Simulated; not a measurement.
Calculated with an electronic-structure code (gas phase, PBE0-D4/def2-TZVP geometries, no zero-point term in ΔE). CCSD(T)/CBS is the MP2 limit (def2-TZVPP, def2-QZVPP) plus CCSD(T) − MP2 in def2-TZVPP, frozen cores. Functionals use def2-TZVPP. HSE06 is defined as in plane-wave codes. One conformer a species, not always the lowest. Close contacts that the SMILES don't draw, and that count in the energies: O···B 1.66 Å in `BC(=O)N=C`.

Consider the isomerisation: `N=C1BCO1` → `BC(=O)N=C`.

`N=C1BCO1`:

Z-matrix (Å, degrees):
```
C
O 1 1.463
B 1 1.567 2 89.6
H 1 1.095 2 111.0 3 119.6
H 1 1.095 2 111.0 3 -119.5
C 2 1.378 1 95.0 3 0.0
H 3 1.188 1 138.6 2 180.0
N 6 1.258 2 122.5 1 180.0
H 8 1.016 6 109.6 2 180.0
```

`BC(=O)N=C`:

Cartesian coordinates in Å:
```
B -0.262 0.656 -1.689
C -0.278 -0.101 -0.355
O -1.469 0.163 -0.667
N 0.154 -0.838 0.634
C 0.580 -0.630 1.796
H -0.063 1.834 -1.649
H -0.208 0.020 -2.699
H 0.612 0.367 2.239
H 0.933 -1.471 2.389
```

```json
{"level": "revPBE-D4", "ΔE (kcal/mol)": "-7.5", "difference from CCSD(T)/CBS": "-5.2"}
{"level": "BLYP-D4", "ΔE (kcal/mol)": "-9.3", "difference from CCSD(T)/CBS": "-7.0"}
{"level": "r2SCAN0-D4", "ΔE (kcal/mol)": "-3.7", "difference from CCSD(T)/CBS": "-1.4"}
{"level": "ωB97M-V", "ΔE (kcal/mol)": "-3.3", "difference from CCSD(T)/CBS": "-1.0"}
{"level": "PBE-QIDH", "ΔE (kcal/mol)": "-2.2", "difference from CCSD(T)/CBS": "0.1"}
{"level": "revPBE", "ΔE (kcal/mol)": "-8.1", "difference from CCSD(T)/CBS": "-5.8"}
{"level": "BLYP", "ΔE (kcal/mol)": "-9.7", "difference from CCSD(T)/CBS": "-7.4"}
{"level": "HSE06", "ΔE (kcal/mol)": "-4.0", "difference from CCSD(T)/CBS": "-1.7"}
{"level": "BHLYP", "ΔE (kcal/mol)": "-3.5", "difference from CCSD(T)/CBS": "-1.2"}
{"level": "CAM-B3LYP", "ΔE (kcal/mol)": "-4.7", "difference from CCSD(T)/CBS": "-2.4"}
{"level": "LC-ωPBE", "ΔE (kcal/mol)": "-2.2", "difference from CCSD(T)/CBS": "0.1"}
{"level": "CCSD/def2-SVP", "ΔE (kcal/mol)": "-7.3", "difference from CCSD(T)/CBS": "-5.0"}
{"level": "CCSD(T)/def2-SVP", "ΔE (kcal/mol)": "-8.7", "difference from CCSD(T)/CBS": "-6.4"}
{"level": "HF/def2-TZVPP", "ΔE (kcal/mol)": "-2.1", "difference from CCSD(T)/CBS": "0.2"}
{"level": "CCSD(T)/def2-TZVPP", "ΔE (kcal/mol)": "-3.5", "difference from CCSD(T)/CBS": "-1.2"}
{"level": "HF/def2-QZVPP", "ΔE (kcal/mol)": "-2.1", "difference from CCSD(T)/CBS": "0.2"}
{"level": "CCSD(T)/CBS", "ΔE (kcal/mol)": "-2.3", "difference from CCSD(T)/CBS": "0"}
```

**Question.** What do rigid-rotor, harmonic-oscillator terms from PBE0-D4/def2-TZVP frequencies (298.15 K, 1 bar) make of the CCSD(T)/CBS value? (Estimate.)

**Answer.** Computed: ΔZPE = -1.7 kcal/mol, ΔH = -3.5 kcal/mol, ΔS = 13 J/(mol·K), ΔG = -4.5 kcal/mol.

Largest T1 diagnostic among the species: 0.018.

From BLYP to BHLYP (50 % exact exchange), in def2-TZVPP and without D4, ΔE moves by +6.3 kcal/mol. At CCSD(T), def2-SVP lies −6.4 kcal/mol from the extrapolated value and def2-TZVPP −1.2 kcal/mol. In def2-TZVPP, CCSD(T) changes the Hartree–Fock value by −1.4 kcal/mol (the triples alone add −1.1 kcal/mol) and MP2 changes it by −1.5 kcal/mol.

CCSD(T)/CBS has its own doubt, a few kJ/mol and more with outer-core shells, so smaller differences from it don't rank the levels.

Wall times of runs on species here (9 atoms): revPBE-D4/def2-TZVPP single point (2 runs), 1.9 to 2 s each; PBE-D4/def2-TZVPP single point (2 runs), 2.4 to 2.5 s each; CCSD(T)/def2-SVP single point (2 runs), 4 to 4.1 s each; B97M-V/def2-TZVPP single point (2 runs), 8 to 9.5 s each; PBE0-D4/def2-TZVP relaxation (2 runs), 24 to 45 s each; PBE0-D4/def2-TZVP vibrational analysis (2 runs), 1.8 to 1.9 min each. They ran on 2 threads of Arm Neoverse V2. The hosts were shared, and the program was a development build.
